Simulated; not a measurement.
Values are calculated unless marked as measured or tabulated.
Question: The mean radii <r> (bohr) of the occupied orbitals of an atom or ion are listed with their occupations. Code: a radial shooting solver on a logarithmic mesh with Libxc functionals. Model: non-relativistic Kohn-Sham, LDA (Slater exchange, Perdew-Wang correlation), spin-unpolarised, spherical densities, point nucleus.

| orbital | occ. | <r> |
|---|---|---|
| 1s | 2 | 0.01699 |
| 2s | 2 | 0.07017 |
| 2p | 6 | 0.05911 |
| 3s | 1 | 0.1623 |

Name the element and its charge.

Answer: Z = 89, actinium, charge +78: Ac78+ in [Ne] 3s1. The 1s radius gives Z: for a bare nucleus <r> = 1.5/Z, 0.01685 bohr for Z = 89, and screening makes it slightly larger (0.01699 here). The occupations add up to 11, and the charge is Z minus that.

The run behind this took 0.06 s on one thread (processor not recorded).
